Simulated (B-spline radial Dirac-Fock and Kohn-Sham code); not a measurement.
**5p3/2 photoionisation of Rn⁵⁺ near threshold**

System: the Rn⁵⁺ ion in the configuration 1s2 2s2 2p6 3s2 3p6 3d10 4s2 4p6 4d10 4f14 5s2 5p6 5d10 6s2 6p1. The computed 5p3/2 threshold is 194.4 eV; without correlation, outer thresholds are uncertain by 1 to 2 eV. With an open shell the threshold is an average over the terms of the final ion.

Model: Dirac-Hartree-Slater photoionisation with all multipoles and Dirac-Fock thresholds. Program: an atomic code on a B-spline grid. Interchannel coupling and autoionising resonances are not included, so magnitudes near threshold are approximate.

```
kinetic energy (eV)  σ (Mb)      β
                1.5   0.308  -0.36
                2.3   0.306  -0.36
                3.7   0.302  -0.37
                5.7   0.297  -0.39
                9.0   0.289  -0.41
               14.0   0.279  -0.43
               21.9   0.266  -0.46
               34.2   0.246  -0.48
               53.5   0.222  -0.44
               83.7   0.194  -0.32
              130.9   0.164  -0.09
              204.6   0.133   0.24
              319.9  0.0998   0.59
```

The cross section shows no minimum in this range. It is largest at the lowest energy, 0.308 Mb. β ranges from -0.48 (at 34.2 eV) to 0.76.

Run: 6.9 s of CPU time on 1 thread of Intel(R) Xeon(R) Platinum 8488C (shared host), peak memory 0.44 GiB.
